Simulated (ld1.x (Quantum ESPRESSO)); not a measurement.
## Building the PAW potential for As (PBE, scalar-relativistic).

| Quantity | Value |
| --- | --- |
| Element | As (Z = 33) |
| Generator | ld1.x (Quantum ESPRESSO) 7.5 |
| Type | PAW |
| Functional | PBE |
| Relativity | scalar-relativistic |
| Frozen core | [Ar] 3d10 |
| Valence charge | 5 |
| Reference configuration | 4s2 4p3 |
| Partial waves | 4s (bound): rcut 1.55, rcutus 1.80 bohr; 4s channel at 3.85 Ry: rcut 1.55, rcutus 1.80 bohr; 4p (bound): rcut 1.95, rcutus 2.15 bohr; 4p channel at 0.5 Ry: rcut 1.95, rcutus 2.15 bohr |
| Local potential | all-electron potential smoothed inside 1.60 bohr (lloc = -1) |
| Core correction | a·sin(br)/r model core inside 1.60 bohr |
| Augmentation charge | BESSEL, radius 1.20 bohr |

(1) Does this generation succeed?

Answers

(1) No. ld1.x (Quantum ESPRESSO) 7.5 stopped with "new_paw_hamiltonian: negative rho": the spherical valence density built from the smooth waves and the augmentation charge turned negative at some radius.

Time and hardware: the calculation behind this lasted 0.18 s of wall time on one thread (processor not recorded).
